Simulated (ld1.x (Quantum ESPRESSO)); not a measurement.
Building the ultrasoft potential for rhenium (Re) (PBE, fully relativistic).

Input for ld1.x (Quantum ESPRESSO) 7.5:

```
&input
   title='Re', zed=75., rel=2, dft='PBE', iswitch=3,
   config='[Xe] 4f14 5d5 6s1.5 6p0', rel_dist='average',
   nld=5, rlderiv=3.20, eminld=-3.0, emaxld=5.0, deld=0.02
 /
 &inputp
   pseudotype=3, tm=.true., lloc=-1, rcloc=2.35,
   nlcc=.true., rcore=0.70,
   which_augfun='PSQ', rmatch_augfun=1.05,
   file_pseudopw='Re.UPF', file_wfcaegen='ae.wfc', file_wfcncgen='nc.wfc', file_beta='beta', file_chi='chi', file_wfcusgen='us.wfc'
 /
6
6S  1  0   1.50   0.00  2.60  2.80  0.0
6S  1  0   0.00   2.45  2.60  2.80  0.0
6P  2  1   0.00   0.00  2.15  2.95  0.0
6P  2  1   0.00   0.20  2.15  2.95  0.0
5D  3  2   5.00   0.00  1.10  1.45  0.0
5D  3  2   0.00  -0.30  1.10  1.45  0.0
 &test
   configts(1)='5d5 6s1.5 6p0'
 /
```

Command:

```bash
ld1.x < Re.in > Re.out
```

The program printed (shortened: banner, matrices, multipoles, cross overlaps and the repeated all-electron block are left out):

```
[... start of the log left out ...]
       r > 0.70 : true rho core
       r < 0.70 : rho core = a sin(br)/r    a=  76.55  b=   3.57

      Integrated core pseudo-charge :  28.66

     Fully relativistic calculation: |psi|^2

     Wfc 6S LC norm =  0.99994364 SC norm =  0.00005467 missing  0.00000169

     Wfc 6P LC norm =  0.99996862 SC norm =  0.00003122 missing  0.00000016

     Wfc 6P LC norm =  0.99997435 SC norm =  0.00002243 missing  0.00000322

     Wfc 5D LC norm =  0.99984998 SC norm =  0.00014998 missing  0.00000003

     Wfc 5D LC norm =  0.99986140 SC norm =  0.00013752 missing  0.00000108
      Wfc-us  6S rcutus= 2.808  Estimated cut-off energy=     5.87 Ry
      Wfc-us  6S rcutus= 2.808  Estimated cut-off energy=    12.73 Ry
      Wfc-us  6P rcutus= 2.952  Estimated cut-off energy=     8.46 Ry
      Wfc-us  6P rcutus= 2.952  Estimated cut-off energy=     8.26 Ry
      Wfc-us  6P rcutus= 2.952  Estimated cut-off energy=     9.30 Ry
      Wfc-us  6P rcutus= 2.952  Estimated cut-off energy=     8.89 Ry
      Wfc-us  5D rcutus= 1.466  Estimated cut-off energy=    51.90 Ry
      Wfc-us  5D rcutus= 1.466  Estimated cut-off energy=    51.68 Ry
      Wfc-us  5D rcutus= 1.466  Estimated cut-off energy=    52.64 Ry
      Wfc-us  5D rcutus= 1.466  Estimated cut-off energy=    52.27 Ry

     Q pseudized with Bessel functions
     Expected ecutrho=     344.0468 due to l1=  2   l2=  2

 %%%%%%%%%%%%%%%%%%%%%%%%%%%%%%%%%%%%%%%%%%%%%%%%%%%%%%%%%%%%%%%%%%%%%%%%%%%%%%
     Error in routine chargeps (1):
     negative rho
 %%%%%%%%%%%%%%%%%%%%%%%%%%%%%%%%%%%%%%%%%%%%%%%%%%%%%%%%%%%%%%%%%%%%%%%%%%%%%%

     stopping ...
```

The run stopped because the spherical valence density built from the smooth waves and the augmentation charge turned negative at some radius.

The run took about 0.21 s on one core of a shared server CPU.
